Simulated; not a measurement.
Isomers of C2H3FSSi, relaxed with PBE0-D4/def2-TZVP; electronic energies, one conformer each and not always the lowest. Functionals use def2-TZVPP; CBS adds triple-zeta CCSD(T) − MP2 to the MP2 limit of def2-TZVPP and def2-QZVPP.

Problem. Order them by energy at frozen-core CCSD(T)/CBS, lowest first. (Estimate.)
A. `FC1[SiH2]C1=S`
B. `FC1=CS[SiH2]1`
C. `F[SiH]1CC1=S`
D. `FC1=C(S)[SiH2]1`

Solution. C (0.0 kJ/mol), B (41.1 kJ/mol), D (182.4 kJ/mol), A (231.9 kJ/mol).

Problem. How do ωB97M-V, B2PLYP, B3LYP-D4, B3LYP place them (kJ/mol, against `F[SiH]1CC1=S`)? (An estimate is asked.)

Solution. Computed: 
```csv
isomer,ωB97M-V,B2PLYP,B3LYP-D4,B3LYP
`FC1=C(S)[SiH2]1`,170.9,178.4,172.4,172.5
`FC1[SiH2]C1=S`,224.9,225.6,216.9,217.3
`FC1=CS[SiH2]1`,34.1,45.5,41.4,43.7
```

B3LYP here is the variant with VWN-RPA as its local correlation; programs differ in this.

Wall times of runs on species here: PBE0-D4/def2-TZVP vibrational analysis (4 runs), 2.2 to 8.4 min each. They ran on 2 threads of various AMD EPYC, Arm Neoverse and Intel Xeon processors. Shared hosts; development build.
